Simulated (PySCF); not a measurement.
Isomers of C3H8S. Gas-phase values, no solvent. One relaxed conformer stands for each flexible species; it need not be the lowest. Strings in code marks are SMILES.

The numbers are results of r2SCAN-D4/def2-TZVP in PySCF, not measurements. Excitations are Tamm–Dancoff values on a coarser integration grid. The basis has no diffuse functions, so Rydberg states are missing or too high.

```tsv
species	T1 excitation (TDA) (eV)	S1 oscillator strength	HOMO–LUMO gap (eV)	S1 excitation (TDA) (eV)
`SC(C)C` (C–C–S–H torsion 63°)	(withheld)	0.001	5.65	(withheld)
`CCCS` (C–C–C–S torsion -177°, C–C–S–H torsion -62°)	5.19	0.001	5.71	5.80
`CCSC` (C–C–S–C torsion 67°)	5.14	(withheld)	5.70	5.80
```

Complete the blanks.


- `SC(C)C` (C–C–S–H torsion 63°), T1 excitation (TDA) (eV): 5.12
- `SC(C)C` (C–C–S–H torsion 63°), S1 excitation (TDA) (eV): 5.75
- `CCSC` (C–C–S–C torsion 67°), S1 oscillator strength: 0.000
